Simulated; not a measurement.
A nudged elastic band was laid between two geometries of C$_{2}$H$_{6}$SiZn (10 atoms, charge 0, multiplicity 1).

Level of theory: RKS BHLYP-D4/def2-SVP.

| Property | Result |
| --- | --- |
| movable images | 9 |
| climbing image | yes |
| spring | 5.0 eV/Å² |
| optimiser | quadratic models (default) |
| start path | through a guess of the saddle point |
| force threshold | 0.05 eV/Å |
| iteration limit | 60 |
| end points | relaxed |

First end point:

```xyz
10
Properties=species:S:1:pos:R:3
C -0.909 0.975 -0.207
C -0.443 -0.457 -0.190
Si 1.387 -0.888 0.393
Zn 0.250 -1.955 -1.346
H -0.909 1.422 0.799
H -0.272 1.602 -0.839
H -1.932 1.061 -0.589
H -1.124 -1.084 0.409
H 1.721 -0.797 1.848
H 2.314 0.069 -0.277
```

Last end point:

```xyz
10
Properties=species:S:1:pos:R:3
C -0.922 0.971 -0.164
C -0.472 -0.462 -0.063
Si 1.426 -0.877 0.261
Zn 0.009 -2.095 -1.142
H -1.994 1.042 -0.381
H -0.752 1.524 0.772
H -0.392 1.508 -0.956
H -1.051 -1.002 0.705
H 1.993 -0.637 1.624
H 2.238 -0.023 -0.653
```

(1) What changes between the two ends?

(2) Give the energies along the band, and the barrier.

(3) What is the geometry of the highest image?

(4) What are the harmonic wavenumbers there?

The band took 8 iterations and of the order of 9 core-minutes.

Results:

(1) No bond is made or broken. The dihedral H6–C1–C2–Zn4 goes from -42 to -163°. The two ends are copies of one structure, up to a mirror image or an exchange of like atoms.

(2) The run converged. The highest image is number 5 of 0 to 10, 0.093 eV above the ends, which have the same energy within 2 meV. A vibrational analysis at the climbing image gives one clearly imaginary mode, 189i cm⁻¹: a first-order saddle point.

```json
{"image": "0", "path coordinate (Å)": "0.00", "energy (eV)": "0.000", "dihedral H6–C1–C2–Zn4 (°)": "-42"}
{"image": "1", "path coordinate (Å)": "0.34", "energy (eV)": "0.009", "dihedral H6–C1–C2–Zn4 (°)": "-54"}
{"image": "2", "path coordinate (Å)": "0.68", "energy (eV)": "0.031", "dihedral H6–C1–C2–Zn4 (°)": "-66"}
{"image": "3", "path coordinate (Å)": "1.03", "energy (eV)": "0.059", "dihedral H6–C1–C2–Zn4 (°)": "-78"}
{"image": "4", "path coordinate (Å)": "1.37", "energy (eV)": "0.083", "dihedral H6–C1–C2–Zn4 (°)": "-91"}
{"image": "5", "path coordinate (Å)": "1.71", "energy (eV)": "0.093", "dihedral H6–C1–C2–Zn4 (°)": "-103"}
{"image": "6", "path coordinate (Å)": "2.05", "energy (eV)": "0.084", "dihedral H6–C1–C2–Zn4 (°)": "-115"}
{"image": "7", "path coordinate (Å)": "2.38", "energy (eV)": "0.060", "dihedral H6–C1–C2–Zn4 (°)": "-127"}
{"image": "8", "path coordinate (Å)": "2.72", "energy (eV)": "0.031", "dihedral H6–C1–C2–Zn4 (°)": "-139"}
{"image": "9", "path coordinate (Å)": "3.05", "energy (eV)": "0.008", "dihedral H6–C1–C2–Zn4 (°)": "-151"}
{"image": "10", "path coordinate (Å)": "3.39", "energy (eV)": "0.000", "dihedral H6–C1–C2–Zn4 (°)": "-163"}
```

(3) 
```xyz
10
Properties=species:S:1:pos:R:3:forces:R:3
C -0.941 0.971 -0.138 -0.01 0.03 -0.03
C -0.455 -0.463 -0.100 0.02 0.01 -0.01
Si 1.423 -0.866 0.279 -0.01 -0.03 0.02
Zn 0.082 -2.069 -1.211 0.00 0.00 0.00
H -1.743 1.169 0.580 0.00 0.00 0.00
H -0.130 1.679 0.077 -0.01 -0.01 0.00
H -1.320 1.247 -1.128 0.00 -0.01 0.02
H -1.053 -1.073 0.595 0.00 0.00 0.00
H 1.955 -0.629 1.658 0.00 0.01 -0.01
H 2.264 -0.016 -0.609 0.00 0.01 0.00
```

(4) 189i, 169, 242, 274, 320, 411, 540, 596, 670, 833, 992, 1036, 1060, 1111, 1308, 1442, 1504, 1520, 2189, 2235, 3081, 3086, 3149, 3176 cm⁻¹.

Time of the run: 4.4 min on 2 threads of Arm Neoverse V1, with other jobs on the host, peak memory 0.25 GiB.
